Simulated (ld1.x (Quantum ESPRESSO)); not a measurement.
## How hard is this holmium ultrasoft potential?

```
Element                 : holmium
Generator               : ld1.x (Quantum ESPRESSO) 7.5
Type                    : ultrasoft
Functional              : PBE
Relativity              : scalar-relativistic
Frozen core             : [Kr] 4d10
Valence charge          : 21
Reference configuration : 4f11 5s2 5p6 5d0 6s1 6p0 (charge +1)
Partial waves           : 5s (bound): rcut 2.10, rcutus 2.50 bohr; 6s (bound): rcut 2.10, rcutus 2.50 bohr; 5p (bound): rcut 2.25, rcutus 2.70 bohr; 6p (bound, empty): rcut 2.25, rcutus 2.70 bohr; 5d (bound, empty): rcut 2.75, rcutus 3.65 bohr; 5d channel at -0.1 Ry: rcut 2.75, rcutus 3.65 bohr; 4f (bound): rcut 0.90, rcutus 1.20 bohr; 4f channel at 0.35 Ry: rcut 0.90, rcutus 1.20 bohr
Local potential         : all-electron potential smoothed inside 3.72 bohr (lloc = -2)
Core correction         : Bessel-smoothed model core, default radius (core density twice the valence density)
Augmentation charge     : PSQ, radius 0.70 bohr
```

The pseudo-atom Hamiltonian at the reference potential is diagonalised in spherical Bessel functions j_l(qr) that vanish at 20 bohr, with q² up to the cutoff. All-electron valence levels (Ry): 5s -4.1859, 6s -0.6579, 5p -2.3833, 6p -0.4008, 5d -0.4973, 4f -0.7093.

How do the lowest levels (Ry) of each channel move with the cutoff, and are there ghosts?

```
cutoff (Ry)     s #1     s #2     s #3     p #1     p #2     p #3     d #1     d #2     f #1     f #2  Σ f·Δε (mRy)
          8  -4.1839  -0.5919  -0.1907  -2.3752  -0.3517  -0.1156  -0.4971  -0.1463  -0.0760   0.0194        7085.5
         21  -4.1859  -0.6574  -0.2081  -2.3833  -0.4001  -0.1324  -0.4972  -0.1469  -0.0763   0.0185        6963.4
         45  -4.1859  -0.6577  -0.2082  -2.3833  -0.4006  -0.1326  -0.4972  -0.1469  -0.0793   0.0071        6929.6
         90  -4.1859  -0.6577  -0.2082  -2.3833  -0.4007  -0.1326  -0.4972  -0.1469  -0.7030  -0.0752          69.5
        160  -4.1859  -0.6577  -0.2082  -2.3833  -0.4007  -0.1326  -0.4972  -0.1469  -0.7091  -0.0752           2.5
        300  -4.1859  -0.6577  -0.2082  -2.3833  -0.4007  -0.1326  -0.4972  -0.1469  -0.7093  -0.0752           0.2
        400  -4.1859  -0.6577  -0.2082  -2.3833  -0.4007  -0.1326  -0.4972  -0.1469  -0.7093  -0.0752           0.0
```

Result: no extra level below or beside the all-electron valence levels (s, p, d, f tested); 10 mRy is reached at 140 Ry and 1 mRy at 230 Ry.

Test run stopped at test 3 of 7 (negative rho), 1 before it not solved.

The run behind this took 2.8 s of wall time on one thread (processor not recorded).
